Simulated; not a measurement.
Geometry (Å), basis def2-TZVPD:
```xyz
2

Ca     0.00000     0.00000    -0.58396
F      0.00000     0.00000     1.29769
```

Output of a run of the program:

```
WARN dft: RAYON_NUM_THREADS=1 ignored (pool sized by the plan → 1); use --threads N
Functional definition: B2GP-PLYP
integrals: 0.03 GiB planned
643 factors; integrals over basis functions are off by at most 1.0e-3 eV
mean field: 0.20 GiB planned
mean field evaluation 1: about -21123.8949 eV, gradient 1.0e2 eV
mean field evaluation 2: about -21123.8989 eV, gradient 1.0e2 eV
mean field evaluation 4: about -21138.4281 eV, gradient 2.1e1 eV
mean field evaluation 8: about -21139.4632 eV, gradient 7.7e-1 eV
mean field evaluation 16: about -21139.4643 eV, gradient 9.0e-5 eV
mean field evaluation 32: about -21041.8000 eV, gradient 7.4e1 eV
mean field -21139.46434617 eV, -776.8609858781 hartree, gradient 5.6e-6 eV, S^2 0.000000; 0 other end points of the search recorded, 0 dependent functions left out
10 core orbitals not correlated, not the lowest: weight in the atoms' cores, before any rotation towards them, 0.502 or more for the frozen orbitals, at most 0.493 for the correlated occupied ones
reference -21139.46443734 eV, -776.8609892286 hartree; 4, 4 occupied and 62, 62 virtual orbitals, 643 factors
second order -8.75403325 eV of doubles, -0.00000000 eV of singles
Total energy: -21142.61588931 eV, -776.9768029523 hartree
```

**Question.** Write an input that produces this run.

**Answer.** One answer among several that fit: 
Input:
```yaml
crystal:
  periodic: [false, false, false]
  atoms:
    - {symbol: Ca, position_ang: [-0.00000000, -0.00000000, -0.58396168]}
    - {symbol: F, position_ang: [0.00000000, 0.00000000, 1.29769263]}
basis:
  gaussian:
    orbitals: def2-TZVPD
hamiltonian:
  xc: {name: B2GP-PLYP}
total_charge: 1
magnetization: {spin_polarized: false}
correlation: {electrons: outside_noble_gas}
```
